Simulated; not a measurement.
Reactions of `N=CBN`.

Gas-phase electronic energies from the program, PBE0-D4/def2-TZVP geometries. CCSD(T)/CBS is the MP2 limit (def2-TZVPP, def2-QZVPP) plus CCSD(T) − MP2 in def2-TZVPP, frozen cores. This one scheme is used for every species. Each species was taken in one conformer, which may not be the lowest.

Order these by ΔE at CCSD(T)/CBS, lowest first. (Estimate.)
A. `N=CBN` + NH₃ → `NBN` + `C=N`
B. `N=CBN` + `NBCl` → `N=CNBCl` + `BN`
C. `N=CBN` + `[OH][AlH2]` → `N=C[O][AlH2]` + `BN`
D. `N=CBN` + silanol → `NBO[SiH3]` + `C=N`

D (-27.5 kcal/mol), A (-19.9 kcal/mol), C (+6.6 kcal/mol), B (+8.9 kcal/mol).

Largest T1 diagnostic: 0.015, for `N=C[O][AlH2]`.

Wall-clock times of runs on species here: PBE0-D4/def2-TZVP vibrational analysis (11 runs), 7.5 s to 3 min each. They ran on 2 threads of AMD EPYC 7R13 or Arm Neoverse V1 (where recorded). Some shared hosts; development build.
